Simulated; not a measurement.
`[CH2]1[AlH][CH2]S1`. Charge 0, multiplicity 1.

```xyz
9

C    -0.311   -0.710    1.166
Al   -0.540    0.937    0.142
C     0.613    0.187   -1.245
S     0.751   -1.309   -0.199
H    -1.181   -1.355    1.307
H     0.240   -0.659    2.108
H    -1.329    2.302    0.348
H     0.168   -0.043   -2.216
H     1.588    0.650   -1.411
```

**Question.** What are the harmonic wavenumbers in cm⁻¹ at PBE0-D4/def2-TZVP (finite differences of forces, unscaled)? (Best estimate.)

**Answer.** The program gave: 29i, 361, 383, 563, 584, 640, 643, 681, 718, 726, 993, 1011, 1024, 1042, 1418, 1435, 1908, 3068, 3068, 3119, 3120.

Wall times of runs on this molecule (9 atoms): PBE0-D4/def2-TZVP relaxation, 30 s; PBE0-D4/def2-TZVP vibrational analysis, 2.7 min. They ran on 2 threads of Arm Neoverse V1. The hosts were shared, and the program was a development build.
